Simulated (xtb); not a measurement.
xtb was given this input:
```
$ xtb mol.xyz --gfn 2 --uhf 1 --alpb benzene --json

# file mol.xyz
12

N      3.17161584    -0.32058336    -0.09112734
C      2.02950360    -0.23243974    -0.06085103
C      0.62199741    -0.10786394    -0.02205593
C     -0.22163100    -1.18722200    -0.10613369
C     -1.57930220    -1.11218581    -0.07290941
C     -2.15218890     0.15357020     0.05588740
C     -1.34127443     1.27418791     0.14443493
C      0.03379504     1.16233144     0.10744984
H     -2.20067645    -1.99167621    -0.14269485
H     -3.22755651     0.25063167     0.08570286
H     -1.79072936     2.25154594     0.24402307
H      0.67225428     2.03131384     0.17592770
```

Problem. What does this run give for the partial charges in atom order, total energy, dipole moment?

Solution. 
partial charges in atom order: N1 -0.25, C2 0.12, C3 0.03, C4 -0.05, C5 -0.01, C6 -0.02, C7 -0.03, C8 -0.02, H9 0.06, H10 0.06, H11 0.05, H12 0.05
total energy: -19.8019 Eh
dipole moment: 5.26 D
